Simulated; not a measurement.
Coupled-cluster diagnostics for Si₃Au⁺ (the lowest singlet isomer of a short search).

Geometry of the singlet (r2SCAN-D4/def2-SVP):

Cartesian coordinates in Å:
```
Au 0.2282 -1.0011 0.9007
Si -0.6845 -1.2595 -1.3364
Si 0.6608 1.3656 1.2407
Si -0.2045 0.8951 -0.8050
```

In the def2 sets Au takes a core potential; there is no spin–orbit coupling. Correlated methods freeze 15 core orbitals; core or outer-core shells of Au are correlated, in sets that lack core-valence functions. The structure comes from a short search, and lower isomers may exist.

Q: Estimate the CCSD(T) correlation energy, the shares of MP2 and (T), T1 and the reference's ⟨S²⟩ for: charge 1, singlet, own geometry in def2-TZVPP; and the rough time on 4 threads of Arm Neoverse V2 on a shared host.

A: 
| state | basis | correlation (eV) | MP2 share (%) | (T) share (%) | T1 | ⟨S²⟩ (pure) | wall time | remarks |
| --- | --- | --- | --- | --- | --- | --- | --- | --- |
| charge 1, singlet, own geometry | def2-TZVPP | -26.575 | 99.3 | 6.3 | 0.029 | 0.00 (0.00) | 42 s | restricted SCF unstable |
Customary marks for T1 are 0.02 (closed shells), 0.045 (open shells) and about 0.05 (3d metals). T1 exceeds 0.02 in 1 of 1 rows and 0.045 in 0; the higher it lies, the less the single-reference result can be trusted.
